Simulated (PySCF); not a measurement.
PySCF input file for C2H10OSi3, SMILES O[C@@H]1C[Si@H]([SiH3])[SiH2]1, B3LYP/def2-TZVP. Geometry optimised at PBE-D3(BJ)/def2-SVP. The structure was generated by enumeration; whether it is a known compound was not checked. The values are those of a single conformer.

```python
import numpy as np
from pyscf import gto, scf, dft, lo
from pyscf.data import radii

mol = gto.M(
    atom='''
    O    -0.49138059   -0.94066079    1.53440623
    C    -1.39177633   -0.87438016    0.41854746
    C    -0.66494521   -1.26837945   -0.89445584
    Si    0.40909175    0.34029136   -1.07393714
    Si    2.25203817    0.24411645    0.38512677
    Si   -1.53767621    1.03148770    0.04511101
    H    -0.11527322   -1.84313405    1.55372358
    H    -2.31888947   -1.46441130    0.61018658
    H    -1.38663805   -1.32511792   -1.73835933
    H    -0.14337884   -2.25057014   -0.83624360
    H     0.76769686    0.75810218   -2.47651162
    H     3.50069610    0.80973478   -0.24701886
    H     2.53924854   -1.19515885    0.73297886
    H     1.98860821    1.00691026    1.65235634
    H    -2.69237521    1.30353758   -0.88538652
    H    -1.59667309    1.95941421    1.22626624
    ''',
    basis='def2-TZVP',
    charge=0,
    spin=0,
    max_memory=1600,
    verbose=4,
)
mf = dft.RKS(mol, xc='b3lyp').density_fit(auxbasis='def2-universal-jkfit')
mf.grids.level = 3
mf.conv_tol = 1e-10
mf.max_cycle = 100
mf.kernel()
mf.analyze()

# [left out here: the lines that compute and print the populations, bond orders and multipoles]
```

Log of the run:

```
PySCF version 2.14.0

[INPUT] verbose = 4
[INPUT] num. atoms = 16
[INPUT] num. electrons = 72
[INPUT] charge = 0
[INPUT] spin (= nelec alpha-beta = 2S) = 0
[INPUT] symmetry False subgroup None
[INPUT] Mole.unit = angstrom
[INPUT] Symbol           X                Y                Z      unit          X                Y                Z       unit  Magmom
[INPUT]  1 O     -0.491380590000  -0.940660790000   1.534406230000 AA   -0.928574738027  -1.777591269217   2.899607538526 Bohr   0.0
[INPUT]  2 C     -1.391776330000  -0.874380160000   0.418547460000 AA   -2.630076090352  -1.652339031153   0.790940069532 Bohr   0.0
[INPUT]  3 C     -0.664945210000  -1.268379450000  -0.894455840000 AA   -1.256564334741  -2.396889782526  -1.690276568118 Bohr   0.0
[INPUT]  4 Si     0.409091750000   0.340291360000  -1.073937140000 AA    0.773071367319   0.643057472956  -2.029447069599 Bohr   0.0
[INPUT]  5 Si     2.252038170000   0.244116450000   0.385126770000 AA    4.255735363367   0.461313233001   0.727784118538 Bohr   0.0
[INPUT]  6 Si    -1.537676210000   1.031487700000   0.045111010000 AA   -2.905786905159   1.949229253858   0.085247454103 Bohr   0.0
[INPUT]  7 H     -0.115273220000  -1.843134050000   1.553723580000 AA   -0.217834815297  -3.483018565360   2.936112039479 Bohr   0.0
[INPUT]  8 H     -2.318889470000  -1.464411300000   0.610186580000 AA   -4.382066011438  -2.767336290718   1.153085521085 Bohr   0.0
[INPUT]  9 H     -1.386638050000  -1.325117920000  -1.738359330000 AA   -2.620366148401  -2.504109951553  -3.285023039782 Bohr   0.0
[INPUT] 10 H     -0.143378840000  -2.250570140000  -0.836243600000 AA   -0.270946739658  -4.252961188724  -1.580271377420 Bohr   0.0
[INPUT] 11 H      0.767696860000   0.758102180000  -2.476511620000 AA    1.450736812089   1.432605494636  -4.679928706103 Bohr   0.0
[INPUT] 12 H      3.500696100000   0.809734780000  -0.247018860000 AA    6.615356874333   1.530176967735  -0.466797993002 Bohr   0.0
[...]
pop of  0 O 4f-3          0.00009
pop of  0 O 4f-2          0.00007
pop of  0 O 4f-1          0.00011
pop of  0 O 4f+0          0.00003
pop of  0 O 4f+1          0.00022
pop of  0 O 4f+2          0.00008
pop of  0 O 4f+3          0.00029
pop of  1 C 1s            1.99990
pop of  1 C 2s            1.03716
pop of  1 C 3s            0.00216
pop of  1 C 4s            0.00163
pop of  1 C 5s            0.00019
pop of  1 C 2px           0.97289
pop of  1 C 2py           1.19010
pop of  1 C 2pz           0.84493
pop of  1 C 3px           0.00242
pop of  1 C 3py           0.00202
pop of  1 C 3pz           0.00470
pop of  1 C 4px           0.00056
pop of  1 C 4py           0.00065
pop of  1 C 4pz           0.00031
pop of  1 C 3dxy          0.00121
pop of  1 C 3dyz          0.00141
pop of  1 C 3dz^2         0.00287
pop of  1 C 3dxz          0.00260
pop of  1 C 3dx2-y2       0.00253
pop of  1 C 4dxy          0.00036
pop of  1 C 4dyz          0.00034
pop of  1 C 4dz^2         0.00029
pop of  1 C 4dxz          0.00024
pop of  1 C 4dx2-y2       0.00018
pop of  1 C 4f-3          0.00057
pop of  1 C 4f-2          0.00011
pop of  1 C 4f-1          0.00010
pop of  1 C 4f+0          0.00010
pop of  1 C 4f+1          0.00072
pop of  1 C 4f+2          0.00015
pop of  1 C 4f+3          0.00005
pop of  2 C 1s            1.99989
pop of  2 C 2s            1.07844
pop of  2 C 3s            0.00147
pop of  2 C 4s            0.00179
pop of  2 C 5s            0.00016
pop of  2 C 2px           1.13298
pop of  2 C 2py           1.13918
pop of  2 C 2pz           1.05135
pop of  2 C 3px           0.00198
pop of  2 C 3py           0.00226
pop of  2 C 3pz           0.00196
pop of  2 C 4px           0.00049
pop of  2 C 4py           0.00043
pop of  2 C 4pz           0.00036
pop of  2 C 3dxy          0.00100
pop of  2 C 3dyz          0.00081
pop of  2 C 3dz^2         0.00078
pop of  2 C 3dxz          0.00129
pop of  2 C 3dx2-y2       0.00074
pop of  2 C 4dxy          0.00030
pop of  2 C 4dyz          0.00017
pop of  2 C 4dz^2         0.00035
pop of  2 C 4dxz          0.00039
pop of  2 C 4dx2-y2       0.00040
pop of  2 C 4f-3          0.00005
pop of  2 C 4f-2          0.00012
pop of  2 C 4f-1          0.00012
pop of  2 C 4f+0          0.00005
pop of  2 C 4f+1          0.00087
pop of  2 C 4f+2          0.00010
pop of  2 C 4f+3          0.00060
pop of  3 Si 1s           1.99999
pop of  3 Si 2s           1.99965
pop of  3 Si 3s           1.14306
pop of  3 Si 4s           0.00250
pop of  3 Si 5s           0.00025
pop of  3 Si 2px          1.99984
pop of  3 Si 2py          1.99984
pop of  3 Si 2pz          1.99984
pop of  3 Si 3px          0.88536
pop of  3 Si 3py          0.76781
pop of  3 Si 3pz          0.88016
pop of  3 Si 4px          0.00565
pop of  3 Si 4py          0.00401
pop of  3 Si 4pz          0.00482
pop of  3 Si 5px          0.00025
pop of  3 Si 5py          0.00050
pop of  3 Si 5pz          0.00031
pop of  3 Si 6px          0.00005
pop of  3 Si 6py          0.00008
pop of  3 Si 6pz          0.00006
pop of  3 Si 3dxy         0.00549
pop of  3 Si 3dyz         0.00377
pop of  3 Si 3dz^2        0.00499
pop of  3 Si 3dxz         0.00825
pop of  3 Si 3dx2-y2      0.00426
pop of  3 Si 4dxy         0.00125
pop of  3 Si 4dyz         0.00101
pop of  3 Si 4dz^2        0.00245
pop of  3 Si 4dxz         0.00134
pop of  3 Si 4dx2-y2      0.00096
pop of  3 Si 4f-3         0.00025
pop of  3 Si 4f-2         0.00020
pop of  3 Si 4f-1         0.00037
pop of  3 Si 4f+0         0.00076
pop of  3 Si 4f+1         0.00043
pop of  3 Si 4f+2         0.00085
pop of  3 Si 4f+3         0.00051
pop of  4 Si 1s           1.99999
pop of  4 Si 2s           1.99964
pop of  4 Si 3s           1.12685
pop of  4 Si 4s           0.00325
pop of  4 Si 5s           0.00020
pop of  4 Si 2px          1.99984
pop of  4 Si 2py          1.99984
pop of  4 Si 2pz          1.99985
pop of  4 Si 3px          0.85666
pop of  4 Si 3py          0.83999
pop of  4 Si 3pz          0.86618
pop of  4 Si 4px          0.00698
pop of  4 Si 4py          0.00692
pop of  4 Si 4pz          0.00774
pop of  4 Si 5px          0.00053
pop of  4 Si 5py          0.00063
pop of  4 Si 5pz          0.00043
pop of  4 Si 6px          0.00006
pop of  4 Si 6py          0.00007
pop of  4 Si 6pz          0.00006
pop of  4 Si 3dxy         0.00296
pop of  4 Si 3dyz         0.00456
pop of  4 Si 3dz^2        0.00296
pop of  4 Si 3dxz         0.00940
pop of  4 Si 3dx2-y2      0.00695
pop of  4 Si 4dxy         0.00106
pop of  4 Si 4dyz         0.00152
pop of  4 Si 4dz^2        0.00158
pop of  4 Si 4dxz         0.00103
pop of  4 Si 4dx2-y2      0.00165
pop of  4 Si 4f-3         0.00050
pop of  4 Si 4f-2         0.00030
pop of  4 Si 4f-1         0.00039
pop of  4 Si 4f+0         0.00025
pop of  4 Si 4f+1         0.00041
pop of  4 Si 4f+2         0.00121
pop of  4 Si 4f+3         0.00013
pop of  5 Si 1s           1.99999
pop of  5 Si 2s           1.99964
pop of  5 Si 3s           1.12764
pop of  5 Si 4s           0.00306
pop of  5 Si 5s           0.00026
pop of  5 Si 2px          1.99984
pop of  5 Si 2py          1.99984
pop of  5 Si 2pz          1.99984
pop of  5 Si 3px          0.87753
pop of  5 Si 3py          0.71766
pop of  5 Si 3pz          0.83401
pop of  5 Si 4px          0.00555
pop of  5 Si 4py          0.00654
pop of  5 Si 4pz          0.00702
pop of  5 Si 5px          0.00039
pop of  5 Si 5py          0.00072
pop of  5 Si 5pz          0.00051
pop of  5 Si 6px          0.00006
pop of  5 Si 6py          0.00008
pop of  5 Si 6pz          0.00006
pop of  5 Si 3dxy         0.00163
pop of  5 Si 3dyz         0.00526
pop of  5 Si 3dz^2        0.00327
pop of  5 Si 3dxz         0.00869
pop of  5 Si 3dx2-y2      0.00833
pop of  5 Si 4dxy         0.00049
pop of  5 Si 4dyz         0.00274
pop of  5 Si 4dz^2        0.00077
pop of  5 Si 4dxz         0.00161
pop of  5 Si 4dx2-y2      0.00194
pop of  5 Si 4f-3         0.00020
pop of  5 Si 4f-2         0.00044
pop of  5 Si 4f-1         0.00047
pop of  5 Si 4f+0         0.00026
pop of  5 Si 4f+1         0.00020
pop of  5 Si 4f+2         0.00132
pop of  5 Si 4f+3         0.00016
pop of  6 H 1s            0.65171
pop of  6 H 2s            0.00650
pop of  6 H 3s            0.00576
pop of  6 H 2px           0.00140
pop of  6 H 2py           0.00094
pop of  6 H 2pz           0.00127
pop of  7 H 1s            0.89961
pop of  7 H 2s            0.00417
pop of  7 H 3s            0.00263
pop of  7 H 2px           0.00058
pop of  7 H 2py           0.00035
pop of  7 H 2pz           0.00031
pop of  8 H 1s            0.87693
pop of  8 H 2s            0.00375
pop of  8 H 3s            0.00230
pop of  8 H 2px           0.00031
pop of  8 H 2py           0.00014
pop of  8 H 2pz           0.00048
pop of  9 H 1s            0.89248
pop of  9 H 2s            0.00364
pop of  9 H 3s            0.00225
pop of  9 H 2px           0.00028
pop of  9 H 2py           0.00050
pop of  9 H 2pz           0.00007
pop of  10 H 1s           1.07293
pop of  10 H 2s           0.00284
pop of  10 H 3s           0.00038
pop of  10 H 2px          0.00022
pop of  10 H 2py          0.00025
pop of  10 H 2pz          0.00261
pop of  11 H 1s           1.08679
pop of  11 H 2s           0.00276
pop of  11 H 3s           0.00070
pop of  11 H 2px          0.00239
pop of  11 H 2py          0.00049
pop of  11 H 2pz          0.00059
pop of  12 H 1s           1.08540
pop of  12 H 2s           0.00242
pop of  12 H 3s           0.00056
pop of  12 H 2px          0.00017
pop of  12 H 2py          0.00294
pop of  12 H 2pz          0.00020
pop of  13 H 1s           1.06863
pop of  13 H 2s           0.00301
pop of  13 H 3s           0.00047
pop of  13 H 2px          0.00017
pop of  13 H 2py          0.00084
pop of  13 H 2pz          0.00250
pop of  14 H 1s           1.08339
pop of  14 H 2s           0.00266
pop of  14 H 3s           0.00053
pop of  14 H 2px          0.00196
pop of  14 H 2py          0.00013
pop of  14 H 2pz          0.00130
pop of  15 H 1s           1.07026
pop of  15 H 2s           0.00333
pop of  15 H 3s           0.00042
pop of  15 H 2px          0.00004
pop of  15 H 2py          0.00122
pop of  15 H 2pz          0.00220
 [note: PySCF takes these on meta-Lowdin orbitals]
 ** Mulliken atomic charges  **
charge of    0O =     -0.53780
charge of    1C =     -0.07344
charge of    2C =     -0.42089
charge of    3Si =      0.26882
charge of    4Si =      0.24743
charge of    5Si =      0.38196
charge of    6H =      0.33242
charge of    7H =      0.09235
charge of    8H =      0.11608
charge of    9H =      0.10079
charge of   10H =     -0.07923
charge of   11H =     -0.09373
charge of   12H =     -0.09170
charge of   13H =     -0.07563
charge of   14H =     -0.08997
charge of   15H =     -0.07746
Dipole moment(X, Y, Z, Debye): -0.68313, -1.39658, -0.86746
Mulliken charges [-0.4542  0.0366 -0.3567  0.1571  0.13    0.163   0.299   0.0918  0.1152
  0.1086 -0.0454 -0.0554 -0.0673 -0.0354 -0.0485 -0.0383] spin [0. 0. 0. 0. 0. 0. 0. 0. 0. 0. 0. 0. 0. 0. 0. 0.]
lowdin charges [-0.0149 -0.4472 -0.376   0.1294  0.1173  0.2519  0.1761  0.1171  0.1447
  0.1235 -0.0324 -0.0445 -0.0429 -0.0339 -0.033  -0.0351] spin [0. 0. 0. 0. 0. 0. 0. 0. 0. 0. 0. 0. 0. 0. 0. 0.]
meta_lowdin charges [-0.5378 -0.0734 -0.4209  0.2688  0.2474  0.382   0.3324  0.0923  0.1161
  0.1008 -0.0792 -0.0937 -0.0917 -0.0756 -0.09   -0.0775] spin [0. 0. 0. 0. 0. 0. 0. 0. 0. 0. 0. 0. 0. 0. 0. 0.]
IAO charges [-0.5534 -0.1461 -0.5197  0.3285  0.3362  0.4849  0.3487  0.1204  0.1437
  0.1282 -0.1034 -0.1221 -0.1199 -0.1033 -0.1185 -0.104 ] spin [0. 0. 0. 0. 0. 0. 0. 0. 0. 0. 0. 0. 0. 0. 0. 0.]
bond order O1-C2: Mayer 0.978, Wiberg (Lowdin) 1.506
bond order O1-C3: Mayer 0.017, Wiberg (Lowdin) 0.111
bond order C2-C3: Mayer 0.938, Wiberg (Lowdin) 1.215
bond order C2-Si4: Mayer 0.009, Wiberg (Lowdin) 0.272
bond order C3-Si4: Mayer 0.921, Wiberg (Lowdin) 1.059
bond order Si4-Si5: Mayer 0.934, Wiberg (Lowdin) 1.115
bond order O1-Si6: Mayer 0.020, Wiberg (Lowdin) 0.126
bond order C2-Si6: Mayer 0.884, Wiberg (Lowdin) 1.015
bond order C3-Si6: Mayer 0.038, Wiberg (Lowdin) 0.275
bond order Si4-Si6: Mayer 0.951, Wiberg (Lowdin) 1.029
bond order O1-H7: Mayer 0.887, Wiberg (Lowdin) 1.005
bond order C2-H8: Mayer 0.938, Wiberg (Lowdin) 0.863
bond order C3-H9: Mayer 0.940, Wiberg (Lowdin) 0.847
bond order C3-H10: Mayer 0.937, Wiberg (Lowdin) 0.868
bond order Si4-H11: Mayer 0.933, Wiberg (Lowdin) 0.916
bond order Si5-H12: Mayer 0.938, Wiberg (Lowdin) 0.960
bond order Si5-H13: Mayer 0.934, Wiberg (Lowdin) 0.954
bond order Si5-H14: Mayer 0.944, Wiberg (Lowdin) 0.960
bond order Si6-H15: Mayer 0.924, Wiberg (Lowdin) 0.925
bond order Si6-H16: Mayer 0.933, Wiberg (Lowdin) 0.944
dipole / D [-0.6831 -1.3966 -0.8675] traceless quadrupole (Buckingham) / D A [[-2.856   0.7234  0.761 ]
 [ 0.7234  6.8107 -1.4989]
 [ 0.761  -1.4989 -3.9548]]
ESP charges [-0.5868  0.2446 -0.4868  0.3069  0.0612  0.0258  0.3939  0.0273  0.1465
  0.1276 -0.0918 -0.0597 -0.0409 -0.0234 -0.0449  0.0006]
```

Self-consistency was reached.
